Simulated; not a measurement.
Reactions of C2H5BSn (`[BH2][SnH2][C]#C`).

Computed with an electronic-structure code on PBE0-D4/def2-TZVP structures; ΔE is electronic, products minus reactants. CBS: MP2 limit from def2 TZ/QZ plus the TZ coupled-cluster correction, frozen cores. This one scheme is used for every species. Functionals use def2-TZVPP. B3LYP here is the variant with VWN-RPA as its local correlation; programs differ in this. No spin–orbit coupling; open shells (•) take unrestricted orbitals. Elements past krypton have def2 core potentials. For Sn outer-core shells are correlated without core-valence functions, which leaves a few kJ/mol of doubt a bond. One conformer a species, not always the lowest. Close contacts that the SMILES don't draw, and that count in the energies: Cl···B 2.08 Å in `BC(C)(F)Cl`.

| reaction | B3LYP-D4 (kJ/mol) | ωB97M-V (kJ/mol) | CCSD(T)/CBS(def2) (kJ/mol) |
| --- | --- | --- | --- |
| `[BH2][SnH2][C]#C` + SiH₄ → `[BH2][SnH2][SiH3]` + acetylene | -15 | -11 | -12 |
| `[BH2][SnH2][C]#C` + `COC=N` → `[BH2][SnH2][CH3]` + `C#COC=N` | 59 | 64 | 68 |
| `[BH2][SnH2][C]#C` + `CCOBF` → `[BH2][SnH2][BH]F` + `C#COCC` | 256 | 265 | 273 |
| `[BH2][SnH2][C]#C` + `C[SiH](Cl)[SnH3]` → `B[SiH](Cl)[SnH3]` + `C#[C][SnH2][CH3]` | 22 | 20 | 18 |
| `[BH2][SnH2][C]#C` + CH₄ → `C#[C][SnH2][CH3]` + BH₃ | 16 | 13 | 12 |
| `[BH2][SnH2][C]#C` + NH₃ → `[BH2][SnH2][NH2]` + acetylene | 28 | 30 | 31 |
| `[BH2][SnH2][C]#C` + `CNB(C)N` → `BNB(C)N` + `C#[C][SnH2][CH3]` | -211 | -214 | -214 |
| `[BH2][SnH2][C]#C` + `CC(F)(F)Cl` → `C#[C][SnH2][F]` + `BC(C)(F)Cl` | -126 | -121 | -123 |
| `[BH2][SnH2][C]#C` + disilane → `[BH2][SnH2][SiH2][SiH3]` + acetylene | -24 | -19 | -22 |
| `[BH2][SnH2][C]#C` → `[BH2]`• + `C#[C][SnH2]`• | 300 | 318 | 327 |

Largest T1 diagnostic: 0.019, for `C#[C][SnH2]`•.

Wall times of runs on species here (3 to 14 atoms): PBE0-D4/def2-TZVPP single point (26 runs), 0.25 to 4.6 s each; B97M-V/def2-TZVPP single point (24 runs), 0.85 to 17 s each; PBE0-D4/def2-TZVP relaxation (26 runs), 0.85 s to 3 min each; PBE0-D4/def2-TZVP vibrational analysis (24 runs), 1.7 s to 3.2 min each. They ran on 2 to 4 threads of various AMD EPYC, Arm Neoverse and Intel Xeon processors (where recorded). Some hosts were shared, so the times are rough. The program was a development build.
